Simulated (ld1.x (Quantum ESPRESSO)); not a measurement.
# Mg: excitation energies, all-electron against TM semilocal

* Element: magnesium
* Generator: ld1.x (Quantum ESPRESSO) 7.5
* Type: norm-conserving Troullier–Martins (semilocal form)
* Functional: LDA (PZ)
* Relativity: scalar-relativistic
* Frozen core: [He]
* Valence charge: 10
* Reference configuration: 2s2 2p6 3s2 3p0
* Partial waves: 2p (bound): rc 0.80 bohr; 3d channel at 0.4 Ry: rc 0.75 bohr; 2s (bound): rc 0.65 bohr
* Local potential: the s channel
* Core correction: a·sin(br)/r model core inside 0.65 bohr

Occupied shells without a wave of their own: 3s. They enter only through the test configuration that unscreens the potential, and ld1.x also counts them in the model core charge.

Energies are relative to the spin-unpolarised reference configuration 2s2 2p6 3s2 3p0; without spin polarisation the order of configurations can differ from experiment. Spin-polarised rows fill each open shell by Hund’s rule, majority spin first.

ld1.x takes every shell without a wave as core, so the model core holds the 3s electrons as well and exchange and correlation see them twice. This cancels in the reference configuration, but the file is broken for other ones, and its errors say nothing about a proper core correction.

| valence configuration | charge | ΔE all-electron (eV) | error AE − PS (meV) |
| --- | --- | --- | --- |
| 2s2 2p6 3s1 3p0 | +1 | 8.074 | -194 |
| 2s2 2p6 3s0 3p0 | +2 | 23.122 | -1135 |
| 2s2 2p6 3s1.5 3p0 | +0.5 | 3.192 | -47 |
| 2s1 2p6 3s2 3p0 | +1 | 90.908 | -101 |
| 2s2 2p6 3s0 3p1 | +1 | 12.465 | -254 |
| 2s2 2p6 3s0 3p2 | 0 | 7.269 | -164 |
| 2s2 2p5 3s2 3p0 | +1 | 58.645 | -53 |
| 2s2 2p6 3s1 3p0 (spin-polarised) | +1 | 7.753 | -337 |
| 2s2 2p6 3s1.5 3p0 (spin-polarised) | +0.5 | 3.135 | -66 |

These tests converged, but a pseudo level misses the all-electron one widely, so the file describes the atom poorly there or has found another state: 2s2 2p6 3s0 3p0: empty 3p by 2.4 eV.

Timing: the run behind this took 1.2 s on one thread (processor not recorded).
